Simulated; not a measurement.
Reaction (substitution at a C–C bond): `C/C=N\[SiH2]C` + `OC(S)=[Se]` → `COC(S)=[Se]` + `C=N[SiH2]C`

Computed with an electronic-structure code on PBE0-D4/def2-TZVP structures; ΔE is electronic, products minus reactants. CCSD(T)/CBS adds triple-zeta CCSD(T) − MP2 to the extrapolated MP2 energy (def2 sets, frozen cores). DFT in def2-TZVPP. B3LYP here is the variant with VWN-RPA as its local correlation; programs differ in this. HSE06 is defined as in plane-wave codes. For Se outer-core shells are correlated without core-valence functions, which leaves a few kJ/mol of doubt a bond. Scalar relativity is left out up to krypton. One conformer a species, not always the lowest.

```tsv
level	ΔE (kcal/mol)	difference from CCSD(T)/CBS
revPBE-D4	15.2	1.6
PBE0-D4	15.6	2.0
B3LYP-D4	14.0	0.4
HSE06-D4	15.6	2.0
BHLYP-D4	13.8	0.2
ωB97X-V	13.7	0.1
HF/def2-SVP	12.2	-1.4
MP2/def2-SVP	13.1	-0.5
SCS-MP2/def2-TZVPP	12.7	-0.9
CCSD/CBS(def2)	13.8	0.2
CCSD(T)/CBS	13.6	0
```

Largest T1 diagnostic among the species: 0.017.

Leaving LDA and LC-ωPBE aside and taking each functional with its dispersion term where it has one, the values, not all of them listed here, spread over 2.0 kcal/mol, from BLYP-D4 to HSE06-D4. LDA lies +1.0 kcal/mol from PBE without D4. At CCSD(T), def2-SVP lies −1.5 kcal/mol from the extrapolated value and def2-TZVPP −0.4 kcal/mol.

CCSD(T)/CBS has its own doubt, a few kJ/mol and more with outer-core shells, so smaller differences from it don't rank the levels.

Wall-clock times of runs on species here (6 to 14 atoms): BLYP-D4/def2-TZVPP single point (4 runs), 1.8 to 2.6 s each; PBE0-D4/def2-TZVPP single point (4 runs), 2.5 to 4.3 s each; CCSD(T)/def2-SVP single point (4 runs), 3.2 to 9.5 s each; CCSD(T)/def2-TZVPP single point (4 runs), 64 s to 5.1 min each. They ran on 2 to 4 threads of Arm Neoverse V1 or Arm Neoverse V2 (where recorded). Some hosts were shared with other jobs. The program was a development build.
